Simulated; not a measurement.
Reactions of C₄H₉FO (`COCCCF`).

Program: an electronic-structure code. Geometries: PBE0-D4/def2-TZVP. ΔE: electronic, gas phase. CBS: MP2 limit from def2 TZ/QZ plus the TZ coupled-cluster correction, frozen cores. This one scheme is used for every species. Open shells (•) are unrestricted, without spin–orbit coupling. Each species was taken in one conformer, which may not be the lowest.

(1) Order these by ΔE at CCSD(T)/CBS, lowest first. (Best estimate.)
A. `COCCCF` + `N=CO` → `COCC(=N)O` + `CCF`
B. `COCCCF` + `NBO` → `NBOCCF` + `COC`
C. `COCCCF` + H₂ → `CCOC` + `CF`
D. `COCCCF` → `[CH2]CCF`• + `C[O]`•
E. `COCCCF` + H₂ → `CCCOC` + H–F
F. `COCCCF` + H–F → `FCCCF` + CH₃OH
G. `COCCCF` + HCl → `FCCCl` + `COC`

Largest T1 diagnostic: 0.019, for `C[O]`•.

Answers

(1) E (-1.06 eV), C (-0.47 eV), A (-0.20 eV), F (+0.15 eV), G (+0.39 eV), B (+0.61 eV), D (+4.04 eV).

Wall times of runs on species here: PBE0-D4/def2-TZVP vibrational analysis (16 runs), 0.15 s to 5.2 min each. They ran on 2 to 8 threads of Arm Neoverse V1 or Arm Neoverse V2 (where recorded). Some shared hosts; development build.
